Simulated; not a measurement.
The radium ion Ra25+, 63 electrons, occupied as [Kr] 4d10 4f14 5s2 5p1. Method: non-relativistic Kohn-Sham, PBE, spin-polarised, spherical densities, point nucleus; open shells are filled with parallel spins first (spin-orbit coupling, left out, can overturn this in heavy ions); relativity is left out, which matters for an element this heavy; computed with a radial shooting solver on a logarithmic mesh with Libxc functionals.

Normalised radial functions P(r) = r R(r), r in bohr:

```
   r/bohr * 4f up (the largest magnitude, 1.72, reaches the edge; | marks zero)
0.0007413 *
0.0009653 *
 0.001257 *
 0.001637 *
 0.002131 *
 0.002775 *
 0.003613 *
 0.004705 *
 0.006127 *
 0.007978 *
  0.01039 *
  0.01353 *
  0.01761 *
  0.02293 *
  0.02986 *
  0.03889 |*
  0.05063 | *
  0.06593 |    *
  0.08585 |         *
   0.1118 |                 *
   0.1456 |                            *
   0.1895 |                                         *
   0.2468 |                                                    *
   0.3214 |                                                      *
   0.4185 |                                              *
   0.5449 |                               *
   0.7096 |               *
   0.9239 |     *
    1.203 |*
    1.567 *
     2.04 *
```

4f up: eigenvalue -901.56 eV, 0 radial nodes, <r> = 0.369 bohr, 90 % of the charge inside 0.567 bohr.

Time and hardware: the run behind this needed 0.19 s of wall time on one thread (processor not recorded).
